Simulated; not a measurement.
Reactions of C2H8OSi2, SMILES `C=C[SiH2][SiH2]O`.

Gas-phase electronic energies from the program, PBE0-D4/def2-TZVP geometries. CBS: MP2 limit from def2 TZ/QZ plus the TZ coupled-cluster correction, frozen cores. This one scheme is used for every species, atoms too. Functionals use def2-TZVPP. No spin–orbit coupling; open shells (•) take unrestricted orbitals. Spin–orbit coupling would lower the free atoms: a little for C, O, Si. For Ge outer-core shells are correlated without core-valence functions, so the limit isn't a true one: a few kJ/mol of doubt a bond, and 10 to 20 or more in all where bonds break to atoms. Scalar relativity is left out up to krypton. Each species was taken in one conformer, which may not be the lowest.

| reaction | CCSD(T)/CBS(def2) (kcal/mol) |
| --- | --- |
| `C=C[SiH2][SiH2]O` + `O=CO` → `O=CO[SiH2][SiH2]O` + `C=C` | ? |
| `C=C[SiH2][SiH2]O` + `[SH][GeH3]` → `C=C[SiH2][S][GeH3]` + `O[SiH3]` | ? |
| `C=C[SiH2][SiH2]O` + `F[SiH3]` → `O[SiH2][SiH2][SiH2]F` + `C=C` | -0.5 |
| `C=C[SiH2][SiH2]O` + `O[SiH3]` → `O[SiH2][SiH2]O[SiH3]` + `C=C` | -23.2 |
| `C=C[SiH2][SiH2]O` → `O/C=C/[SiH2][SiH3]` | 31.4 |
| `C=C[SiH2][SiH2]O` + `[AlH2][SH]` → `C=C[SiH2][S][AlH2]` + `O[SiH3]` | -17.9 |
| `C=C[SiH2][SiH2]O` + H₂ → `C=C[SiH2][SiH3]` + H₂O | 13.1 |
| `C=C[SiH2][SiH2]O` + `F[SiH](F)S` → `C=C[SiH2]S[SiH](F)F` + `O[SiH3]` | -18.9 |
| `C=C[SiH2][SiH2]O` → 2 C• + 8 H• + O• + 2 Si• | ? |
| `C=C[SiH2][SiH2]O` + H₂ → `O[SiH2][SiH3]` + `C=C` | -4.6 |

Q: Fill in the missing values. (Estimate.)

A: the program gave: `C=C[SiH2][SiH2]O` + `O=CO` → `O=CO[SiH2][SiH2]O` + `C=C`: -21.9 kcal/mol; `C=C[SiH2][SiH2]O` + `[SH][GeH3]` → `C=C[SiH2][S][GeH3]` + `O[SiH3]`: -18.9 kcal/mol; `C=C[SiH2][SiH2]O` → 2 C• + 8 H• + O• + 2 Si•: +1122.0 kcal/mol.

Largest T1 diagnostic: 0.016, for `O=CO`.

Wall-clock times of runs on species here (2 to 13 atoms): PBE0-D4/def2-TZVPP single point (19 runs), 0.05 to 4.9 s each on 2 to 4 threads, plus one NVIDIA H100 GPU for 3 of the runs; PBE0-D4/def2-TZVP vibrational analysis (13 runs), 0.15 s to 4 min each on 2 to 4 threads, plus one NVIDIA H100 GPU for one of the runs. They ran on various AMD EPYC, Arm Neoverse and Intel Xeon processors (where recorded). Some hosts and some GPUs were shared, so the times are rough. The program was a development build.
